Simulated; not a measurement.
Q: The mean radii <r> (bohr) of the occupied orbitals of an atom or ion are listed with their occupations. Method: scalar-relativistic Kohn-Sham, r2SCAN, spin-polarised, spherical densities, finite nucleus; meta-GGA in the generalised Kohn-Sham scheme; Fermi nuclear charge, rms radius of each element as measured or else 0.836 A^(1/3) + 0.57 fm; computed with a radial shooting solver on a logarithmic mesh with Libxc functionals.

| orbital | occ. | <r> |
|---|---|---|
| 1s up | 1 | 0.01554 |
| 1s down | 1 | 0.01554 |
| 2s up | 1 | 0.06538 |
| 2s down | 1 | 0.06538 |
| 2p up | 3 | 0.05968 |
| 2p down | 3 | 0.05968 |
| 3s up | 1 | 0.1686 |
| 3s down | 1 | 0.1686 |
| 3p up | 3 | 0.1710 |
| 3p down | 3 | 0.1710 |
| 3d up | 5 | 0.1552 |
| 3d down | 5 | 0.1552 |
| 4s up | 1 | 0.3700 |
| 4s down | 1 | 0.3700 |
| 4p up | 3 | 0.3950 |
| 4p down | 3 | 0.3950 |
| 4d up | 5 | 0.4141 |
| 4d down | 5 | 0.4141 |
| 5s up | 1 | 0.8117 |
| 4f up | 7 | 0.4291 |
| 4f down | 7 | 0.4291 |
| 5s down | 1 | 0.8123 |
| 5p up | 3 | 0.9221 |
| 5p down | 3 | 0.9222 |
| 5d up | 5 | 1.178 |
| 5d down | 5 | 1.165 |
| 6s up | 1 | 2.046 |
| 6s down | 1 | 1.989 |
| 6p up | 3 | 2.589 |

Name the element and its charge. Open shells, if any, are filled with parallel spins first.

A: Z = 84, polonium, charge +1: Po+ in [Hg] 6p3. The 1s radius gives Z: for a bare nucleus <r> = (2 gamma + 1)/(2Z) with gamma = sqrt(1 - (Z/c)^2), 0.01536 bohr for Z = 84, and screening makes it slightly larger (0.01554 here). The occupations add up to 83, and the charge is Z minus that.

The calculation behind this needed 0.33 s of wall time on one thread (processor not recorded).
